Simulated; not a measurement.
Question: Predict a relaxed structure of TaCp2(SMe)2 (C₁₂H₁₆S₂Ta), charge 0, doublet, at PBE-D4/def2-SVP.

Answer: 
```xyz
31

C    -0.544   -2.432    0.755
C    -1.268   -2.250   -0.457
C    -2.365   -1.365   -0.182
C    -2.302   -0.980    1.191
C    -1.168   -1.651    1.769
C     0.367    0.434   -2.117
C     0.857    1.532   -1.333
C    -0.259    2.252   -0.829
C    -1.455    1.618   -1.286
C    -1.065    0.506   -2.104
C     1.121    2.362    2.289
C     2.793   -1.411   -0.581
S    -0.375    1.311    2.190
S     1.967   -0.533    0.800
Ta   -0.358   -0.044    0.122
H     0.366   -3.027    0.881
H    -1.032   -2.710   -1.425
H    -3.129   -1.042   -0.898
H    -3.007   -0.329    1.721
H    -0.818   -1.547    2.801
H     0.975   -0.283   -2.680
H     1.908    1.750   -1.118
H    -0.218    3.125   -0.169
H    -2.479    1.939   -1.059
H    -1.739   -0.161   -2.652
H     2.027    1.748    2.106
H     1.157    2.800    3.305
H     1.097    3.188    1.548
H     3.775   -1.773   -0.218
H     2.972   -0.742   -1.449
H     2.201   -2.286   -0.923
```
The metal has 12 neighbours: C 2.48 Å, C 2.46 Å, C 2.42 Å, C 2.41 Å, C 2.44 Å, C 2.40 Å, C 2.46 Å, C 2.49 Å, C 2.44 Å, C 2.40 Å, S 2.47 Å, S 2.47 Å. This is one stationary point.

In the def2 sets Ta takes a core potential; there is no spin–orbit coupling. Another isomer (doublet) lies 0.68 eV lower at PBE0-D4/def2-TZVP; other spin states weren't run for this one.

Time and hardware: the PBE-D4/def2-SVP relaxation behind this (31 atoms in its input) took 36 s on one NVIDIA H100 GPU, with 2 threads of AMD EPYC 7R13. Command: `dft run in.yaml --threads 2 --pin off --events-out ev --progress --plain --max-ram 22528MiB --backend cuda --devices 0, --max-vram 18GiB`. The host and GPU were shared with other jobs. The program was a development build.
